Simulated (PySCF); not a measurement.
Simulated C 1s region for Ga(py)H3 (`[H][Ga]([H])([H])<-[n]1ccccc1`), binding energy against the vacuum level.

Every computed line was given a Gaussian of 1.0 eV full width at half maximum and an area set by the number of equivalent atoms; the highest printed point is 100. Method used: delta-SCF UKS SCAN, pcX-2 on the ionised atom, pcseg-1 elsewhere, spin-free X2C (PySCF 2.14.0).

```
binding energy (eV)  intensity
              290.0          0
              290.1          0
              290.2          1
              290.3          2
              290.4          3
              290.5          6
              290.6          9
              290.7         15
              290.8         22
              290.9         31
              291.0         42
              291.1         54
              291.2         67
              291.3         78
              291.4         88
              291.5         95
              291.6         99
              291.7        100
              291.8         98
              291.9         94
              292.0         87
              292.1         79
              292.2         69
              292.3         58
              292.4         48
              292.5         38
              292.6         28
              292.7         20
              292.8         14
              292.9          9
              293.0          6
              293.1          3
              293.2          2
              293.3          1
              293.4          0
              293.5          0
```

Q: How many maxima does the curve show, and how many computed lines lie under it?

A: The curve has 1 maximum (at 291.7 eV). Under it lie 3 lines from 3 inequivalent carbon sites. At this width some lines have no maximum of their own.

Q: Decompose the envelope and assign each component. Bonds: Ga1–N2, N2–C3, N2–C7, C3–C4, C4–C5, C5–C6, C6–C7. Hydrogens: H13, H14, H15 on Ga1; H8 on C3; H9 on C4; H10 on C5; H11 on C6; H12 on C7.

A: 
| position (eV) | relative area | line | atoms | environment |
| --- | --- | --- | --- | --- |
| 291.44 | 2 | C 1s | C4/C6 | carbon bonded to 2 C and H |
| 291.58 | 1 | C 1s | C5 | carbon bonded to 2 C and H |
| 292.10 | 2 | C 1s | C3/C7 | carbon bonded to C, N and H |

Q: What are the centre and the root-mean-square width of the whole band?

A: The area-weighted mean of the lines is 291.73 eV. Their own spread about it is 0.31 eV (rms) and each Gaussian has σ = 1.0/2.355 = 0.42 eV; the variances add, which gives 0.52 eV.

Lowest listed C 1s: C4/C6, bonded to 2 C and H. Highest, 0.66 eV above it: C3/C7, bonded to N, C and H.

The curve has no shake-up lines and no vibrational structure. Topologically equivalent atoms share the value of their first member; where this conformer doesn't relate them by symmetry, their own values could differ. The unrestricted hole states depart most from a pure doublet (⟨S²⟩ = 0.75; over 0.85 named) for C 1s of C5 (0.85), which makes this value less certain. One conformer (not necessarily the lowest) at the PBE0-D3(BJ)/def2-SVP geometry, without solvent, vibrations or thermal averaging.

Cost: the PySCF run behind this (15 atoms in its input) took 2.8 min of wall time on one thread of Intel Xeon at 2.5 GHz, with a peak memory of 0.69 GiB. The host was shared with other jobs, which can slow a run.
